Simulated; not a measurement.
`O[SiH2]O[SiH]1C=C1` + `CN[SiH3]` → `CN([SiH3])[SiH2]O` + `O[SiH]1C=C1`  (ligand exchange at the Si–O bond)

Computed with an electronic-structure code on PBE0-D4/def2-TZVP structures; ΔE is electronic, products minus reactants. CCSD(T)/CBS adds triple-zeta CCSD(T) − MP2 to the extrapolated MP2 energy (def2 sets, frozen cores). DFT in def2-TZVPP. B3LYP here is the variant with VWN-RPA as its local correlation; programs differ in this. Each species was taken in one conformer, which may not be the lowest.

```tsv
level	ΔE (kJ/mol)
PBE-D4	41.4
PBE0-D4	45.6
B3LYP-D4	51.7
ωB97X-V	49.7
PBE0	49.1
CCSD/def2-TZVPP	51.5
CCSD(T)/def2-TZVPP	47.5
MP2/CBS(def2)	46.4
```

**Question.** What does CCSD(T)/CBS give? (An estimate is asked.)

**Answer.** The program gave: +48.3 kJ/mol. The listed levels differ from it by -6.9, -2.7, 3.4, 1.4, 0.8, 3.2, -0.8, -1.9 kJ/mol.

Largest T1 diagnostic among the species: 0.012.

The D4 term adds −6.5 kJ/mol with B3LYP and −3.4 kJ/mol with PBE0; it sums over pairs of atoms, weighted by their polarisabilities, and B3LYP, whose exchange is more repulsive, gets the larger term. From PBE to PBE0 (25 % exact exchange), in def2-TZVPP and without D4, ΔE moves by +3.6 kJ/mol. In def2-TZVPP, CCSD(T) changes the Hartree–Fock value by −23.6 kJ/mol (the triples alone add −4.0 kJ/mol) and MP2 changes it by −25.6 kJ/mol.

CCSD(T)/CBS has its own doubt, a few kJ/mol and more with outer-core shells, so smaller differences from it don't rank the levels.

Wall-clock times of runs on species here (8 to 14 atoms): PBE-D4/def2-TZVPP single point (4 runs), 3.1 to 7 s each on 2 to 4 threads, plus one NVIDIA H100 GPU for one of the runs; PBE0-D4/def2-TZVP vibrational analysis (2 runs), 1.8 to 2.8 min each on 2 threads. They ran on AMD EPYC 7R13 or Arm Neoverse V1 (where recorded). Some hosts and some GPUs were shared, so the times are rough. The program was a development build.
